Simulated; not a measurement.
Species: Ra II. Configuration: [Hg] 6p5 7s2 (not the ground configuration). All-electron calculation, scalar-relativistic Kohn-Sham, r2SCAN, spin-polarised, spherical densities, finite nucleus; open shells are filled with parallel spins first (spin-orbit coupling, left out, can overturn this in heavy ions); meta-GGA in the generalised Kohn-Sham scheme; Fermi nuclear charge, rms radius 5.7211 fm. Program: a radial shooting solver on a logarithmic mesh with Libxc functionals.

Radial electron density D(r) = 4 pi r^2 rho(r):

r (bohr),D(r) (e/bohr),spin D(r)
0.0006673,9.967,-0.0000148
0.0007831,12.50,-0.0000181
0.000919,15.61,-0.0000220
0.001078,19.42,-0.0000262
0.001266,24.02,-0.0000306
0.001473,29.23,-0.0000343
0.001729,35.71,-0.0000368
0.002029,43.26,-0.0000361
0.002381,51.92,-0.0000291
0.002794,61.64,-0.0000106
0.003279,72.23,0.0000277
0.003848,83.39,0.0000990
0.004515,94.63,0.000224
0.005299,105.2,0.000434
0.006218,114.4,0.000776
0.007239,121.0,0.00128
0.008495,124.8,0.00209
0.009969,125.2,0.00329
0.0117,122.3,0.00500
0.01373,117.3,0.00733
0.01611,112.4,0.0103
0.01891,110.6,0.0138
0.02219,114.6,0.0175
0.02604,125.7,0.0205
0.03055,142.1,0.0217
0.03585,159.0,0.0198
0.04174,169.3,0.0148
0.04898,168.9,0.00693
0.05748,157.3,-0.000123
0.06746,142.0,-0.00120
0.07916,134.2,0.00765
0.0929,140.8,0.0244
0.109,155.8,0.0381
0.1279,162.6,0.0356
0.1501,148.8,0.0157
0.1762,120.5,-0.00168
0.2051,99.34,0.00899
0.2407,97.97,0.0491
0.2824,110.1,0.0766
0.3315,113.2,0.0524
0.389,95.37,0.00389
0.4565,67.11,0.0106
0.5357,45.56,0.0998
0.6286,36.44,0.183
0.7377,33.06,0.149
0.8657,27.98,0.0258
1.016,20.57,-0.0199
1.183,14.18,0.126
1.388,9.855,0.425
1.629,7.337,0.671
1.911,5.373,0.710
2.243,3.565,0.552
2.632,2.172,0.323
3.089,1.363,0.140
3.625,0.9681,0.0445
4.253,0.6996,0.00858
4.991,0.4341,-0.000421
5.811,0.2180,-0.00117
6.819,0.07772,-0.000547
8.002,0.01936,-0.000150
9.391,0.003245,-0.0000266
11.02,0.0003522,-0.00000299

D(r) has 4 maxima, at r = 0.00935, 0.0452, 0.126, 0.313 bohr, and minima at 0.0185, 0.0798, 0.224 bohr, inside which lie 1.85, 10.90, 30.08 electrons.

Run time: the calculation behind this took 0.25 s on one thread (processor not recorded).
